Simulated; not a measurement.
Values are calculated unless marked as measured or tabulated.
Pm3+, configuration [Xe] 4f4. Code: a radial shooting solver on a logarithmic mesh with Libxc functionals. Model: scalar-relativistic Kohn-Sham, PBE, spin-polarised, spherical densities, point nucleus; open shells are filled with parallel spins first (spin-orbit coupling, left out, can overturn this in heavy ions).

Local quantities along the radius. ELF = 1/(1 + alpha^2) is the electron localisation function; alpha = (tau - tau_W)/tau_unif compares the Pauli kinetic energy density with that of the uniform gas (summed over spins). tau is taken from the large components.

| r (bohr) | ELF | alpha |
|---|---|---|
| 0.001266 | 0.999 | 0.02425 |
| 0.001463 | 0.999 | 0.02472 |
| 0.001689 | 0.999 | 0.02539 |
| 0.001951 | 0.999 | 0.02631 |
| 0.002253 | 0.999 | 0.02753 |
| 0.002602 | 0.999 | 0.02910 |
| 0.003005 | 0.999 | 0.03114 |
| 0.00347 | 0.999 | 0.03376 |
| 0.00404 | 0.999 | 0.03736 |
| 0.004666 | 0.998 | 0.04184 |
| 0.005388 | 0.998 | 0.04774 |
| 0.006223 | 0.997 | 0.05563 |
| 0.007187 | 0.996 | 0.06638 |
| 0.0083 | 0.993 | 0.08133 |
| 0.009585 | 0.990 | 0.1026 |
| 0.01107 | 0.982 | 0.1337 |
| 0.01278 | 0.969 | 0.1802 |
| 0.01476 | 0.941 | 0.2513 |
| 0.01705 | 0.885 | 0.3613 |
| 0.01969 | 0.781 | 0.5294 |
| 0.02274 | 0.626 | 0.7724 |
| 0.02627 | 0.464 | 1.076 |
| 0.03033 | 0.355 | 1.349 |
| 0.03503 | 0.325 | 1.440 |
| 0.04046 | 0.376 | 1.289 |
| 0.04672 | 0.493 | 1.015 |
| 0.05396 | 0.626 | 0.7725 |
| 0.06232 | 0.718 | 0.6266 |
| 0.07197 | 0.746 | 0.5837 |
| 0.08378 | 0.697 | 0.6587 |
| 0.09676 | 0.568 | 0.8729 |
| 0.1117 | 0.408 | 1.204 |
| 0.1291 | 0.335 | 1.409 |
| 0.149 | 0.398 | 1.230 |
| 0.1721 | 0.560 | 0.8860 |
| 0.1988 | 0.702 | 0.6520 |
| 0.2296 | 0.752 | 0.5748 |
| 0.2651 | 0.689 | 0.6724 |
| 0.3062 | 0.460 | 1.082 |
| 0.3536 | 0.235 | 1.805 |
| 0.4084 | 0.251 | 1.727 |
| 0.4717 | 0.500 | 0.9997 |
| 0.5447 | 0.704 | 0.6478 |
| 0.6291 | 0.739 | 0.5950 |
| 0.7265 | 0.653 | 0.7284 |
| 0.839 | 0.472 | 1.058 |
| 0.969 | 0.319 | 1.462 |
| 1.119 | 0.322 | 1.452 |
| 1.292 | 0.480 | 1.040 |
| 1.493 | 0.654 | 0.7277 |
| 1.738 | 0.720 | 0.6230 |
| 2.007 | 0.676 | 0.6917 |
| 2.318 | 0.527 | 0.9477 |
| 2.676 | 0.292 | 1.555 |
| 3.091 | 0.098 | 3.037 |
| 3.57 | 0.019 | 7.176 |
| 4.123 | 0.002 | 21.14 |
| 4.761 | 0.000 | 79.99 |
| 5.499 | 0.000 | 396.2 |

On this mesh the ELF has minima near r = 0.035, 0.13, 0.35, 0.97 bohr, which separate the shells, and maxima near 0.072 (0.75), 0.23 (0.75), 0.63 (0.74), 1.7 (0.72).

The run behind this took 0.38 s on one thread (processor not recorded).
